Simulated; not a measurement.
H2BO, SMILES `[BH-]O` (lower singlet) (charge -1, multiplicity 1). This singlet lies 0.67 eV below the relaxed triplet at the level frozen-core CCSD(T)/aug-cc-pVTZ.

Cartesian coordinates (Å):
SMILES: [BH-]O
```xyz
4

B      0.5113     0.1867    -0.4228
O     -0.6246    -0.1478     0.3412
H      1.4974    -0.1404     0.2646
H     -1.3841     0.1014    -0.1830
```
Charge -1, spin multiplicity 1.

The restricted HF start is unstable towards unrestricted orbitals.

Problem. Give the natural occupations of the active orbitals, the CASSCF energy and the corrected energy for the program with frozen-core SC-NEVPT2@CASSCF(2e,2o)/aug-cc-pVTZ // B3LYP-D3(BJ)/def2-TZVPD.

Solution. 
- natural occupations: 1.82, 0.18
- CASSCF energy: -100.7090 Ha
- corrected energy: -101.0531 Ha
